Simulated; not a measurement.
The multiplicity was assumed; other spin states weren't computed.

Species: [Ni(edt)2] (charge 0, multiplicity 1).

The numbers are results of an electronic-structure code with r2SCAN-D4/def2-SVP, not measurements. No frequencies were computed at this level.

Input:
```yaml
crystal:
  periodic: [false, false, false]
  atoms:
    - { symbol: Ni, position_ang: [0.004687, -0.003839, -0.004935] }
    - { symbol: S, position_ang: [1.425445, -0.224145, 1.606575] }
    - { symbol: C, position_ang: [2.428048, 1.139064, 1.446405] }
    - { symbol: C, position_ang: [2.215019, 2.042767, 0.454393] }
    - { symbol: S, position_ang: [0.940026, 1.832643, -0.649863] }
    - { symbol: S, position_ang: [-1.421102, 0.220198, -1.611276] }
    - { symbol: C, position_ang: [-2.431637, -1.136449, -1.443053] }
    - { symbol: C, position_ang: [-2.215297, -2.042634, -0.454204] }
    - { symbol: S, position_ang: [-0.929664, -1.841092, 0.639537] }
    - { symbol: H, position_ang: [3.225764, 1.236888, 2.167991] }
    - { symbol: H, position_ang: [2.829145, 2.92092, 0.318902] }
    - { symbol: H, position_ang: [-3.237054, -1.227362, -2.156915] }
    - { symbol: H, position_ang: [-2.83338, -2.917159, -0.313555] }
basis:
  gaussian: { orbitals: def2-svp }
hamiltonian:
  xc: r2scan
  dispersion: d4
relax:
  max_steps: 150
```

Output:

```
Functional definition: r2SCAN
2076 factors; their error is unknown
mean field evaluation 1: about -88557.7263 eV, gradient 8.5e1 eV
mean field evaluation 2: about -88235.6995 eV, gradient 4.4e2 eV
mean field evaluation 4: about -88539.0576 eV, gradient 1.6e2 eV
mean field evaluation 8: about -88573.5664 eV, gradient 2.6e-1 eV
mean field evaluation 16: about -88567.4922 eV, gradient 2.0e1 eV
mean field evaluation 32: about -88569.5144 eV, gradient 3.2e1 eV
mean field -88573.56648588 eV, -3255.0185310364 hartree, gradient 1.6e-5 eV, S^2 0.000000; 3 other end points of the search recorded, 0 dependent functions left out
reference -88573.56650326 eV, -3255.0185316752 hartree; 60, 60 occupied and 119, 119 virtual orbitals, 2076 factors
relax step   1: F+E_penalty+E_count = -88573.72979204 eV  Δ(F+E_penalty+E_count) = +0.000e0 eV  max|allowed force component| = 5.923e-1 eV/Å  Δτ_max = 0.0000 Å  (177 SCF iters, accepted)
these checks for a lower state are left out or cut short: starts, cluster_reference, orbital_swaps, neighbouring_geometries, increment
2076 factors; their error is unknown
mean field -88573.60742980 eV, -3255.0200356976 hartree, gradient 1.4e-5 eV, S^2 0.000000; 0 other end points of the search recorded, 0 dependent functions left out
reference -88573.60744719 eV, -3255.0200363368 hartree; 60, 60 occupied and 119, 119 virtual orbitals, 2076 factors
relax step   2: F+E_penalty+E_count = -88573.77136030 eV  Δ(F+E_penalty+E_count) = -4.157e-2 eV  max|allowed force component| = 1.795e-1 eV/Å  Δτ_max = 0.0257 Å  (41 SCF iters, accepted)
these checks for a lower state are left out or cut short: starts, cluster_reference, orbital_swaps, neighbouring_geometries, increment
2076 factors; their error is unknown
mean field -88573.61366777 eV, -3255.0202649389 hartree, gradient 1.3e-5 eV, S^2 0.000000; 0 other end points of the search recorded, 0 dependent functions left out
reference -88573.61368519 eV, -3255.0202655792 hartree; 60, 60 occupied and 119, 119 virtual orbitals, 2076 factors
relax step   3: F+E_penalty+E_count = -88573.77731195 eV  Δ(F+E_penalty+E_count) = -5.952e-3 eV  max|allowed force component| = 4.498e-2 eV/Å  Δτ_max = 0.0204 Å  (41 SCF iters, accepted)
these checks for a lower state are left out or cut short: starts, cluster_reference, orbital_swaps, neighbouring_geometries, increment
2076 factors; their error is unknown
mean field -88573.61398179 eV, -3255.0202764790 hartree, gradient 1.9e-5 eV, S^2 0.000000; 0 other end points of the search recorded, 0 dependent functions left out
reference -88573.61399921 eV, -3255.0202771191 hartree; 60, 60 occupied and 119, 119 virtual orbitals, 2076 factors
relax step   4: F+E_penalty+E_count = -88573.77771276 eV  Δ(F+E_penalty+E_count) = -4.008e-4 eV  max|allowed force component| = 2.163e-2 eV/Å  Δτ_max = 0.0084 Å  (41 SCF iters, accepted)
these checks for a lower state are left out or cut short: starts, cluster_reference, orbital_swaps, neighbouring_geometries, increment
2076 factors; their error is unknown
mean field evaluation 64: about -88573.6141 eV, gradient 1.2e-3 eV
mean field -88573.61407492 eV, -3255.0202799015 hartree, gradient 1.3e-5 eV, S^2 0.000000; 0 other end points of the search recorded, 0 dependent functions left out
reference -88573.61409234 eV, -3255.0202805415 hartree; 60, 60 occupied and 119, 119 virtual orbitals, 2076 factors
relax step   5: F+E_penalty+E_count = -88573.77785631 eV  Δ(F+E_penalty+E_count) = -1.435e-4 eV  max|allowed force component| = 1.281e-2 eV/Å  Δτ_max = 0.0039 Å  (41 SCF iters, accepted)
these checks for a lower state are left out or cut short: starts, cluster_reference, orbital_swaps, neighbouring_geometries, increment
2076 factors; their error is unknown
mean field -88573.61414189 eV, -3255.0202823626 hartree, gradient 1.5e-5 eV, S^2 0.000000; 0 other end points of the search recorded, 0 dependent functions left out
reference -88573.61415931 eV, -3255.0202830027 hartree; 60, 60 occupied and 119, 119 virtual orbitals, 2076 factors
relax step   6: F+E_penalty+E_count = -88573.77789977 eV  Δ(F+E_penalty+E_count) = -4.347e-5 eV  max|allowed force component| = 5.813e-3 eV/Å  Δτ_max = 0.0016 Å  (32 SCF iters, accepted)
2076 factors; their error is unknown
mean field evaluation 96: about -88570.4371 eV, gradient 1.1e1 eV
mean field -88573.61414189 eV, -3255.0202823626 hartree, gradient 1.5e-5 eV, S^2 0.000000; 4 other end points of the search recorded, 0 dependent functions left out
reference -88573.61415931 eV, -3255.0202830027 hartree; 60, 60 occupied and 119, 119 virtual orbitals, 2076 factors
Total energy: -88573.77791719 eV, -3255.0263009937 hartree
Atom 0 at     0.001576    -0.001375    -0.001582 Å, force    -0.000241     0.000322     0.000285 eV/Å
Atom 1 at     1.409193    -0.237093     1.606044 Å, force     0.004808     0.004385     0.000734 eV/Å
Atom 2 at     2.421683     1.125562     1.448472 Å, force    -0.004914    -0.005351    -0.001140 eV/Å
Atom 3 at     2.204439     2.042808     0.443680 Å, force    -0.005783    -0.002201    -0.003453 eV/Å
Atom 4 at     0.919823     1.828694    -0.656637 Å, force     0.004885     0.002476     0.003439 eV/Å
Atom 5 at    -1.408074     0.236099    -1.607162 Å, force    -0.004733    -0.004725    -0.000925 eV/Å
Atom 6 at    -2.422690    -1.124740    -1.447471 Å, force     0.005813     0.005144     0.000460 eV/Å
Atom 7 at    -2.204541    -2.042759    -0.443589 Å, force     0.005645     0.002569     0.004130 eV/Å
Atom 8 at    -0.916964    -1.831180     0.653770 Å, force    -0.005566    -0.002132    -0.003074 eV/Å
Atom 9 at     3.239713     1.238308     2.169597 Å, force     0.002647     0.001349     0.001372 eV/Å
Atom 10 at     2.839602     2.927652     0.319046 Å, force     0.002465     0.001895     0.000531 eV/Å
Atom 11 at    -3.242749    -1.235707    -2.166557 Å, force    -0.002699    -0.001524    -0.001513 eV/Å
Atom 12 at    -2.841010    -2.926468    -0.317607 Å, force    -0.002327    -0.002206    -0.000848 eV/Å
Dipole moment:    -0.000570     0.000502     0.000583 e Å
```

Cost: around 5 core-minutes (rough).
